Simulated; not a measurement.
Program: an electronic-structure code. Geometries: PBE0-D4/def2-TZVP. ΔE: electronic, gas phase. CBS: MP2 limit from def2 TZ/QZ plus the TZ coupled-cluster correction, frozen cores. Functionals use def2-TZVPP. B3LYP here is the variant with VWN-RPA as its local correlation; programs differ in this. Elements past krypton have def2 core potentials. For Ga, Mo outer-core shells are correlated without core-valence functions, which leaves a few kJ/mol of doubt a bond. Scalar relativity is left out up to krypton. Each species was taken in one conformer, which may not be the lowest.

`C[C](=O)[GaH][SiH3]` + `[OH][Mo]([OH])([F])([F])([F])[Cl]` → `C[O][Mo]([OH])([F])([F])([F])[Cl]` + `O=[CH][GaH][SiH3]`  (substitution at a C–C bond)

`C[C](=O)[GaH][SiH3]`:

```xyz
12

C    -1.860    0.342    1.485
C    -1.191   -0.287    0.312
O    -1.317   -1.469    0.037
Ga    0.026    0.255   -1.173
Si    2.373   -0.202   -0.910
H    -2.458   -0.387    2.038
H    -1.099    0.782    2.137
H    -2.491    1.166    1.139
H    -0.676    0.632   -2.525
H     2.648   -0.938    0.354
H     2.933   -0.986   -2.044
H     3.113    1.092   -0.850
```

`[OH][Mo]([OH])([F])([F])([F])[Cl]`:

Cartesian coordinates in Å:
```
O -0.909 1.356 -0.336
Mo 0.232 -0.028 0.122
O -0.023 -0.936 -1.448
F -1.118 -1.128 0.762
F 1.658 0.870 -0.601
F 0.172 0.824 1.779
Cl 1.766 -1.409 1.101
H -1.108 2.064 0.289
H -0.670 -1.614 -1.668
```

`C[O][Mo]([OH])([F])([F])([F])[Cl]`:

```xyz
12

C    -1.221   -0.085    1.569
O    -0.553   -0.650    0.485
Mo    0.676   -0.345   -0.787
O    -0.245    1.250   -1.119
F     1.877    0.375   -2.001
F     1.714   -1.868   -0.680
F    -0.223   -1.271   -2.107
Cl    2.012    0.542    0.886
H    -1.773    0.793    1.221
H    -0.471    0.217    2.309
H    -1.902   -0.826    1.991
H     0.110    1.868   -1.768
```

`O=[CH][GaH][SiH3]`:

```xyz
9

O     0.933    1.220   -2.194
C    -0.210    1.010   -1.856
Ga   -0.339    0.869    0.150
Si    0.228   -1.215    1.221
H    -1.001    0.928   -2.638
H    -0.585    2.210    0.932
H     1.168   -1.021    2.358
H     0.829   -2.183    0.265
H    -1.024   -1.818    1.761
```

Problem. Is it downhill or uphill in electronic energy at CCSD(T)/CBS, and by how much? (Estimate.)

Solution. The program gave: Uphill: ΔE = +11.1 kcal/mol.

Problem. What do these levels give: r2SCAN-D4, PBE0-D4, B2PLYP, PBE, B3LYP, HF/def2-TZVPP, SCS-MP2/def2-TZVPP, CCSD/def2-TZVPP, CCSD(T)/def2-TZVPP, MP2/def2-QZVPP, SCS-MP2/def2-QZVPP, MP2/CBS(def2)? (An estimate is asked.)

Solution. The program gave: r2SCAN-D4 13.4, PBE0-D4 12.7, B2PLYP 10.5, PBE 13.1, B3LYP 11.4, HF/def2-TZVPP 9.8, SCS-MP2/def2-TZVPP 8.3, CCSD/def2-TZVPP 10.3, CCSD(T)/def2-TZVPP 10.1, MP2/def2-QZVPP 9.7, SCS-MP2/def2-QZVPP 8.9, MP2/CBS(def2) 10.1 kcal/mol.

Largest T1 diagnostic among the species: 0.025, so the coupled-cluster value is less sure than usual.

Wall times of runs on species here (9 to 12 atoms): PBE0-D4/def2-TZVPP single point (4 runs), 3.1 to 11 s each on 2 to 4 threads, plus one NVIDIA H100 GPU for 2 of the runs; r2SCAN-D4/def2-TZVPP single point (4 runs), 4.7 to 12 s each on 2 to 4 threads, plus one NVIDIA H100 GPU for 2 of the runs; MP2/def2-QZVPP single point (4 runs), 13 to 36 s each on 2 to 4 threads, plus one NVIDIA H100 GPU for 2 of the runs; CCSD(T)/def2-TZVPP single point (4 runs), 34 s to 6.4 min each on 2 to 4 threads, plus one NVIDIA H100 GPU for 2 of the runs; PBE0-D4/def2-TZVP vibrational analysis (3 runs), 1.7 to 4 min each on 2 to 4 threads, plus one NVIDIA H100 GPU for one of the runs; PBE0-D4/def2-TZVP relaxation (4 runs), 1.8 to 4.3 min each on 2 to 4 threads, plus one NVIDIA H100 GPU for 2 of the runs. They ran on various AMD EPYC and Arm Neoverse processors. The hosts and some GPUs were shared with other jobs. The program was a development build.
